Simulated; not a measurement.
**Molecular dynamics of ClH5OSi2**

The input (input.yaml):

```yaml
crystal:
  periodic: [false, false, false]
  atoms:
    - { symbol: Si, position_ang: [0.051557, -0.053179, -0.170227] }
    - { symbol: O, position_ang: [-0.527308, -0.438847, 1.346051] }
    - { symbol: Si, position_ang: [-1.438067, -0.457082, 2.78824] }
    - { symbol: H, position_ang: [-2.681439, -1.271703, 2.580597] }
    - { symbol: H, position_ang: [-0.594183, -1.0802, 3.858521] }
    - { symbol: H, position_ang: [-1.806398, 0.945807, 3.171454] }
    - { symbol: H, position_ang: [1.509723, 0.263548, -0.110202] }
    - { symbol: Cl, position_ang: [-0.935305, 1.777919, -0.896341] }
    - { symbol: H, position_ang: [-0.295678, -1.120263, -1.156792] }
basis:
  gaussian: { orbitals: "6-31G" }
hamiltonian:
  xc: b3lyp
  dispersion: d4
md:
  timestep: 2.5
  n_steps: 40
  ensemble: nvt_langevin
  temperature: 2000.0
  initial_velocities: maxwell_boltzmann
  seed: 399382
  friction: 0.05
```

Launched with:

```bash
$ dft run input.yaml --threads 1 --pin off --max-ram 2048MiB --backend cpu --events-out ev --progress --plain --runs-dir out
```

It starts from a relaxed structure.

Output, in part (step lines, the closing report, with atoms numbered from 0):

```
md step     0: t =     0.00 fs  T =  1777.8 K  F+E_penalty+E_count = -30406.38636939 eV  E_kin = 2.068160 eV  (24 SCF iters)
[... lines left out ...]
Total energy: -30405.23638441 eV, -1117.3718277176 hartree
Atom 0 at     0.187004     0.406777     0.173401 Å, force    -0.259641     1.566471     3.077797 eV/Å
Atom 1 at    -0.665578    -0.809977     1.134688 Å, force     0.466373     0.984845     0.401308 eV/Å
Atom 2 at    -1.267342    -0.984311     2.836413 Å, force    -0.465490     0.285443    -2.897392 eV/Å
Atom 3 at    -2.023901    -2.269461     3.015454 Å, force    -0.182936     0.319555    -0.181072 eV/Å
Atom 4 at    -0.168294    -0.982559     3.696066 Å, force     1.821079    -0.148836     1.472183 eV/Å
Atom 5 at    -1.861775     0.350104     2.893777 Å, force    -0.963374     0.358696     0.648795 eV/Å
Atom 6 at     1.452753     1.233967     0.862315 Å, force    -1.492894    -1.077739    -0.470122 eV/Å
Atom 7 at    -0.899013     2.193977    -0.756125 Å, force     0.148226    -0.813132     0.510789 eV/Å
Atom 8 at     0.539404    -0.420701    -0.849466 Å, force     0.928656    -1.475303    -2.562286 eV/Å
Dipole moment:     0.170427    -0.470478     0.681764 e Å
```

The steps, from the saved trajectory:

```json
{"time (fs)": "0", "T (K)": "1778", "potential energy less start (eV)": "0.000"}
{"time (fs)": "2.5", "T (K)": "977", "potential energy less start (eV)": "1.404"}
{"time (fs)": "5", "T (K)": "1518", "potential energy less start (eV)": "0.482"}
{"time (fs)": "7.5", "T (K)": "1444", "potential energy less start (eV)": "1.155"}
{"time (fs)": "10", "T (K)": "1069", "potential energy less start (eV)": "2.130"}
{"time (fs)": "12.5", "T (K)": "1287", "potential energy less start (eV)": "2.228"}
{"time (fs)": "15", "T (K)": "1623", "potential energy less start (eV)": "1.523"}
{"time (fs)": "17.5", "T (K)": "1949", "potential energy less start (eV)": "1.192"}
{"time (fs)": "20", "T (K)": "2240", "potential energy less start (eV)": "1.289"}
{"time (fs)": "22.5", "T (K)": "2278", "potential energy less start (eV)": "1.065"}
{"time (fs)": "25", "T (K)": "1716", "potential energy less start (eV)": "1.222"}
{"time (fs)": "27.5", "T (K)": "1904", "potential energy less start (eV)": "1.546"}
{"time (fs)": "30", "T (K)": "2080", "potential energy less start (eV)": "1.061"}
{"time (fs)": "32.5", "T (K)": "2294", "potential energy less start (eV)": "0.834"}
{"time (fs)": "35", "T (K)": "2162", "potential energy less start (eV)": "1.531"}
{"time (fs)": "37.5", "T (K)": "1867", "potential energy less start (eV)": "1.655"}
{"time (fs)": "40", "T (K)": "1410", "potential energy less start (eV)": "1.968"}
{"time (fs)": "42.5", "T (K)": "1220", "potential energy less start (eV)": "2.293"}
{"time (fs)": "45", "T (K)": "1784", "potential energy less start (eV)": "1.919"}
{"time (fs)": "47.5", "T (K)": "2051", "potential energy less start (eV)": "1.652"}
{"time (fs)": "50", "T (K)": "2594", "potential energy less start (eV)": "1.295"}
{"time (fs)": "52.5", "T (K)": "2170", "potential energy less start (eV)": "1.135"}
{"time (fs)": "55", "T (K)": "1775", "potential energy less start (eV)": "2.148"}
{"time (fs)": "57.5", "T (K)": "935", "potential energy less start (eV)": "2.758"}
{"time (fs)": "60", "T (K)": "1497", "potential energy less start (eV)": "2.672"}
{"time (fs)": "62.5", "T (K)": "1582", "potential energy less start (eV)": "2.105"}
{"time (fs)": "65", "T (K)": "1219", "potential energy less start (eV)": "2.146"}
{"time (fs)": "67.5", "T (K)": "1604", "potential energy less start (eV)": "2.225"}
{"time (fs)": "70", "T (K)": "1859", "potential energy less start (eV)": "1.592"}
{"time (fs)": "72.5", "T (K)": "1271", "potential energy less start (eV)": "2.028"}
{"time (fs)": "75", "T (K)": "1161", "potential energy less start (eV)": "2.205"}
{"time (fs)": "77.5", "T (K)": "1690", "potential energy less start (eV)": "1.708"}
{"time (fs)": "80", "T (K)": "1935", "potential energy less start (eV)": "1.116"}
{"time (fs)": "82.5", "T (K)": "2048", "potential energy less start (eV)": "1.351"}
{"time (fs)": "85", "T (K)": "1565", "potential energy less start (eV)": "1.515"}
{"time (fs)": "87.5", "T (K)": "1275", "potential energy less start (eV)": "1.517"}
{"time (fs)": "90", "T (K)": "1056", "potential energy less start (eV)": "1.847"}
{"time (fs)": "92.5", "T (K)": "1325", "potential energy less start (eV)": "1.776"}
{"time (fs)": "95", "T (K)": "1364", "potential energy less start (eV)": "1.378"}
{"time (fs)": "97.5", "T (K)": "1844", "potential energy less start (eV)": "1.266"}
{"time (fs)": "100", "T (K)": "1675", "potential energy less start (eV)": "1.150"}
```

All steps were run. The mean temperature of the second half is 20 % below the set value. A step of 2.5 fs is long for free X–H stretches (periods near 10 fs) and can bias their spread and the temperature. A run of 0.1 ps of so small a system gives no equilibrium averages. Limits of this set-up: no polarisation functions.

The same pairs are bonded in the first frame and the last. Pairs count as bonded within 1.25 times the sum of covalent radii (0.12 Å more for H–H).

Last frame:

```xyz
9
Properties=species:S:1:pos:R:3
Si 0.187 0.407 0.173
O -0.666 -0.810 1.135
Si -1.267 -0.984 2.836
H -2.024 -2.269 3.015
H -0.168 -0.983 3.696
H -1.862 0.350 2.894
H 1.453 1.234 0.862
Cl -0.899 2.194 -0.756
H 0.539 -0.421 -0.850
```

The run took 2.3 min on 1 thread of Arm Neoverse V1, with other jobs on the host, peak memory 0.13 GiB.
